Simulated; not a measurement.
Reactions of C5H10O2, SMILES `CCC(C)C(=O)O`.

Gas-phase electronic energies from the program, PBE0-D4/def2-TZVP geometries. CBS: MP2 limit from def2 TZ/QZ plus the TZ coupled-cluster correction, frozen cores. This one scheme is used for every species. Each species was taken in one conformer, which may not be the lowest.

(1) Order these by ΔE at CCSD(T)/CBS, lowest first. (Best estimate.)
A. `CCC(C)C(=O)O` + `CCO` → `CCOC(=O)C(C)CC` + H₂O
B. `CCC(C)C(=O)O` + H₂O → CH₃OH + `CCCC(=O)O`
C. `CCC(C)C(=O)O` → `CCCC(=O)OC`
D. `CCC(C)C(=O)O` + CH₃SH → `CSC(=O)O` + `CCCC`

Largest T1 diagnostic: 0.015, for `CSC(=O)O`.

Results:

(1) A (-18.7 kJ/mol), D (+7.3 kJ/mol), C (+46.1 kJ/mol), B (+66.0 kJ/mol).

Wall-clock times of runs on species here: PBE0-D4/def2-TZVP vibrational analysis (6 runs), 0.8 s to 3.2 min each. They ran on 2 to 4 threads of Arm Neoverse V1 or Intel Xeon 6975P-C (where recorded). Some shared hosts; development build.
